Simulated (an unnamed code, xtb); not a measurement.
One start relaxed at several levels (xtb for GFN2-xTB, else the unnamed code in def2-TZVP; the unnamed code runs restricted): Si(OH)4 (intended: SMILES O[Si](O)(O)O), every atom displaced at random, sigma 0.30 A.

```xyz
9

O     -0.8284    -0.0897    -0.9377
Si     0.2000    -0.2653     0.5180
O     -1.0457    -0.1580     1.8124
O      0.2280    -1.1440    -0.8738
O      1.0292     1.0350    -0.1189
H     -1.8454     0.8282    -0.1878
H      1.3453     0.5732     1.9403
H     -0.0744    -1.9030    -1.1830
H      0.9914     1.1235    -0.9695
```
Charge 0, spin multiplicity 1.

Bonds are judged by distance (1.2 times the sum of covalent radii, 1.32 for bridging hydrogen, 1.5 where pieces are held stiffly; atoms across a flat four-ring of two O, N, S or halogen bridges, and doubly bridged s-block atoms, are not joined).

| level | first stationary point | lowering from it (kcal/mol) | final structure | point group | O–O bonds (Å) | O–Si bonds (Å) | O–H bonds (Å) | lowest mode (cm⁻¹) | rough cost (core-s, shared machine) |
|---|---|---|---|---|---|---|---|---|---|
| GFN2-xTB | minimum of the loosely bound pieces | 0.0 | complex of H2O2Si + H2O2 (closest contact O···H 1.9 Å), O=[SiH]O.OO | C1 | 1.408 | 1.512 to 1.606 | 0.953 to 0.986 | 59 | - |
| PBE | minimum | 0.0 | same bonds | S4 | - | 1.649 | 0.970 | 187 | 300 |
| PBE0 | minimum | 0.0 | OO[SiH](O)O | C1 | 1.440 | 1.627 to 1.673 | 0.958 to 0.966 | 101 | 500 |

GFN2-xTB: Another start of this set ends 106.2 kcal/mol lower at this level (the intended structure, SMILES O[Si](O)(O)O; S4).
GFN2-xTB: Distances between the pieces and their soft modes are only loosely converged.
PBE0: Another start of this set ends 110.2 kcal/mol lower at this level (the intended structure, SMILES O[Si](O)(O)O; S4).
